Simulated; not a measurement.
`CN1BC1` and `C[N]1[CH2][AlH]1` differ in one element.

PBE0-D4/def2-TZVP geometries, multiplicity 1.

```tsv
property	`CN1BC1`
HOMO–LUMO gap (PBE0/def2-TZVPP) / eV	7.50
HOMO–LUMO gap (B3LYP/def2-TZVPP) / eV	7.05
HOMO energy (PBE0/def2-TZVPP) / eV	-7.21
zero-point energy (PBE0-D4/def2-TZVP) / kJ/mol	216.7
size of the dipole moment (B3LYP/def2-TZVPP) / D	1.41
LUMO energy (PBE0/def2-TZVPP) / eV	0.30
```

(1) Give the same properties after the change, and the shifts. (Best estimate.)

Results:

(1) Computed: 
| property | `C[N]1[CH2][AlH]1` | shift |
| --- | --- | --- |
| HOMO–LUMO gap (PBE0/def2-TZVPP) / eV | 5.28 | -2.22 |
| HOMO–LUMO gap (B3LYP/def2-TZVPP) / eV | 4.87 | -2.18 |
| HOMO energy (PBE0/def2-TZVPP) / eV | -6.04 | 1.17 |
| zero-point energy (PBE0-D4/def2-TZVP) / kJ/mol | 199.6 | -17.1 |
| size of the dipole moment (B3LYP/def2-TZVPP) / D | 0.96 | -0.45 |
| LUMO energy (PBE0/def2-TZVPP) / eV | -0.76 | -1.06 |

With PBE0 the HOMO rises by 1.17 eV and the LUMO falls by 1.06 eV, so the gap narrows by about 2.23 eV. PBE moves the HOMO by 1.10 eV and ωB97M-V by 1.21 eV. Dipoles are sizes alone; their direction can turn.

B3LYP here is the variant with VWN-RPA as its local correlation; programs differ in this.

Positive LUMOs are unbound, so they and the gaps depend on the basis.

Wall-clock times of runs on species here (10 atoms): PBE0-D4/def2-TZVPP single point (2 runs), 2.2 to 2.9 s each; B97M-V/def2-TZVPP single point (2 runs), 8 to 12 s each; PBE0-D4/def2-TZVP relaxation (2 runs), 12 to 29 s each; PBE0-D4/def2-TZVP vibrational analysis (2 runs), 1.7 to 2.3 min each. They ran on 2 threads of Arm Neoverse V2. The hosts were shared, so the times are rough. The program was a development build.
